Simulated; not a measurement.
`CC1SB1F` → `FB1CS1` + `[CH2]` (triplet)  (formal loss of a carbene)

Computed with an electronic-structure code on PBE0-D4/def2-TZVP structures; ΔE is electronic, products minus reactants. CCSD(T)/CBS adds triple-zeta CCSD(T) − MP2 to the extrapolated MP2 energy (def2 sets, frozen cores). This one scheme is used for every species. Functionals use def2-TZVPP. HSE06 is defined as in plane-wave codes. Triplets are unrestricted, without spin–orbit coupling.

`CC1SB1F`:

Z-matrix (Å, degrees):
```
C
C 1 1.504
H 1 1.095 2 109.3
H 1 1.093 2 111.7 3 -119.2
H 1 1.091 2 111.6 3 119.4
S 2 1.919 1 116.8 3 -167.3
B 2 1.524 1 124.6 3 -97.3
H 2 1.089 1 114.1 3 62.6
F 7 1.309 2 145.8 1 74.8
```

`FB1CS1`:

Z-matrix (Å, degrees):
```
C
B 1 1.522
S 1 1.898 2 60.1
H 1 1.086 2 121.7 3 -100.5
H 1 1.086 2 121.6 3 100.5
F 2 1.307 1 145.9 3 180.0
```

`[CH2]` (triplet):

```xyz
3

C     0.265    0.013   -0.077
H     0.094   -0.722    0.694
H    -0.358    0.710   -0.617
```

Task: Is it downhill or uphill in electronic energy at CCSD(T)/CBS, and by how much? (Estimate.)

Result: The calculation gave: Uphill: ΔE = +443.0 kJ/mol.

Task: What do these levels give: LDA (SPW92), HSE06-D4, PBE, revPBE, CCSD(T)/def2-TZVPP, MP2/def2-QZVPP? (Estimate.)

Result: the program gave: LDA (SPW92) 517.4, HSE06-D4 441.0, PBE 443.5, revPBE 417.9, CCSD(T)/def2-TZVPP 431.6, MP2/def2-QZVPP 452.9 kJ/mol.

Largest T1 diagnostic among the species: 0.014.

From BLYP to BHLYP (50 % exact exchange), in def2-TZVPP and without D4, ΔE moves by −6.5 kJ/mol. In def2-TZVPP, CCSD(T) changes the Hartree–Fock value by +138.1 kJ/mol (the triples alone add +12.1 kJ/mol) and MP2 changes it by +152.9 kJ/mol.

Wall times of runs on species here (3 to 9 atoms): PBE0-D4/def2-TZVPP single point (3 runs), 0.5 to 3.9 s each; CCSD(T)/def2-QZVPP single point, 5.5 s; MP2/def2-QZVPP single point (2 runs), 10 to 29 s each; PBE0-D4/def2-TZVP relaxation (3 runs), 2.4 to 34 s each; CCSD(T)/def2-TZVPP single point (3 runs), 1 s to 2.6 min each; PBE0-D4/def2-TZVP vibrational analysis (3 runs), 1.9 s to 3.2 min each. They ran on 2 threads of AMD EPYC 7R13 or Arm Neoverse V1. The hosts were shared, and the program was a development build.
